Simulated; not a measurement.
`O[SiH2]C[SiH](O)F` + H₂ → `O[SiH](F)C[SiH3]` + H₂O  (hydrogenolysis of the Si–O bond)

Gas-phase electronic energies from the program, PBE0-D4/def2-TZVP geometries. CCSD(T)/CBS adds triple-zeta CCSD(T) − MP2 to the extrapolated MP2 energy (def2 sets, frozen cores). This one scheme is used for every species. Functionals use def2-TZVPP. B3LYP here is the variant with VWN-RPA as its local correlation; programs differ in this. Each species was taken in one conformer, which may not be the lowest.

(1) Is it downhill or uphill in electronic energy at CCSD(T)/CBS, and by how much? (Best estimate.)

(2) What do these levels give: PBE-D4, PBE0-D4, B3LYP-D4, B2PLYP, MP2/def2-TZVPP, HF/CBS(def2)? (Best estimate.)

Largest T1 diagnostic among the species: 0.011.

Results:

(1) The program gave: Uphill: ΔE = +88.1 kJ/mol.

(2) The calculation gave: PBE-D4 85.0, PBE0-D4 84.1, B3LYP-D4 91.9, B2PLYP 88.8, MP2/def2-TZVPP 94.5, HF/CBS(def2) 78.0 kJ/mol.

The D4 term adds +8.6 kJ/mol with B3LYP and +4.6 kJ/mol with PBE0; it sums over pairs of atoms, weighted by their polarisabilities, and B3LYP, whose exchange is more repulsive, gets the larger term. In def2-TZVPP, CCSD(T) changes the Hartree–Fock value by +9.7 kJ/mol (the triples alone add +3.1 kJ/mol) and MP2 changes it by +16.5 kJ/mol.

Wall times of runs on species here (2 to 13 atoms): PBE0-D4/def2-TZVP vibrational analysis (2 runs), 0.15 to 0.8 s each on 2 threads; PBE0-D4/def2-TZVP relaxation (4 runs), 0.15 to 72 s each on 2 to 4 threads, plus one NVIDIA H100 GPU for one of the runs. They ran on AMD EPYC 7R13 or Arm Neoverse V1 (where recorded). Some hosts and some GPUs were shared with other jobs. The program was a development build.
